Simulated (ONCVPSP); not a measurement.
## Building the ONCV potential for silicon (Si) (LDA (Perdew-Zunger), scalar-relativistic).

The input file (ONCVPSP 4.0.1):

```
# ATOM AND REFERENCE CONFIGURATION
# atsym  z   nc   nv     iexc    psfile
  Si 14.00    3    2        3      upf
#
#   n    l    f
    1    0    2.00
    2    0    2.00
    2    1    6.00
    3    0    2.00
    3    1    2.00
#
# PSEUDOPOTENTIAL AND OPTIMIZATION
# lmax
    1
#
#   l,   rc,      ep,       ncon, nbas, qcut
    0    1.25    0.00    5    8    4.10
    1    1.55    0.00    4    7    5.70
#
# LOCAL POTENTIAL
# lloc, lpopt,  rc(5),   dvloc0
    4    5    1.10    0.00
#
# VANDERBILT-KLEINMAN-BYLANDER PROJECTORs
# l, nproj, debl
    0    1    2.50
    1    2    2.70
#
# MODEL CORE CHARGE
# icmod, fcfact, rcfact
    3    2.25    1.25
#
# LOG DERIVATIVE ANALYSIS
# epsh1, epsh2, depsh
   -2.00    5.00    0.02
#
# OUTPUT GRID
# rlmax, drl
    6.00    0.01
#
# TEST CONFIGURATIONS
# ncnf
    4
# nvcnf
#   n    l    f
    2
    3    0    2.00
    3    1    1.00
#
    2
    3    0    2.00
    3    1    0.00
#
    2
    3    0    1.00
    3    1    0.00
#
    2
    3    0    1.00
    3    1    3.00
#
```

Command:

```bash
oncvpsp.x < Si.dat > Si.out
```

Output (shortened: citation, most of the input echo, consistency checks and plot data are left out):

```
ONCVPSP  (Optimized Norm-Conservinng Vanderbilt PSeudopotential)
scalar-relativistic version 4.0.1

#   n    l    f        energy (Ha)
    1    0    2.00    -6.5357528E+01
    2    0    2.00    -5.0983852E+00
    2    1    6.00    -3.5132518E+00
    3    0    2.00    -3.9999499E-01
    3    1    2.00    -1.5319675E-01

Reference configufation results
  iterations    24
  all-electron total energy (Ha)   -2.88819811D+02

Begin loop to  construct optimized pseudo wave functions
and semi-local pseudopoentials for all angular momenta

Calculating optimized projector #   1

 for l=   0

    Fraction of norm inside rc  0.111702
    Optimizing pswf for qcut=   4.10 a_B^-1,  ecut=   8.40 Ha

optimize: ERROR ps0norm > uunorm, code will stop
```

The run stopped because the continuity conditions at rc already need more norm inside rc than the all-electron wave has, so norm conservation cannot be met.

The run took about 0.32 s on one core of a shared server CPU.
